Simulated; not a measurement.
Results of a calculation; reference values are marked as such.
Problem. These are the eigenvalues of the occupied orbitals of an atom or ion with whole-number occupations (hartree). Level of theory: Dirac Kohn-Sham, PBE, spin-unpolarised, spherical densities, finite nucleus; Fermi nuclear charge, rms radius of each element as measured or else 0.836 A^(1/3) + 0.57 fm (a radial shooting solver on a logarithmic mesh with Libxc functionals).

orbital  eigenvalue
1s1/2     -4871.887
2s1/2     -954.4882
2p1/2     -924.4239
2p3/2     -740.7639
3s1/2     -268.0792
3p1/2     -254.1200
3p3/2     -211.1024
3d3/2     -189.0133
3d5/2     -180.5443
4s1/2     -92.47066
4p1/2     -86.01063
4p3/2     -74.30835
4d3/2     -64.04387
4d5/2     -61.90587
4f5/2     -48.42532
4f7/2     -47.82947
5s1/2     -42.14938
5p1/2     -39.36326
5p3/2     -35.75185

Which element is it, and in what charge state? The configuration may be excited. Open shells, if any, fill j = l - 1/2 first.

Solution. Z = 97, berkelium, charge +30: Bk30+ in [Kr] 4d10 4f14 5s2 5p5. The list shows which subshells hold electrons but not how many an open one holds; the 1s level, -4871.9 hartree, gives Z - s = 98.7 by -(Z - s)^2/2, which with screening and relativity narrows Z to a few neighbours, and the depths of the outer levels then fix element, charge and occupations together.

Run time: the run behind this took 0.14 s on one thread (processor not recorded).
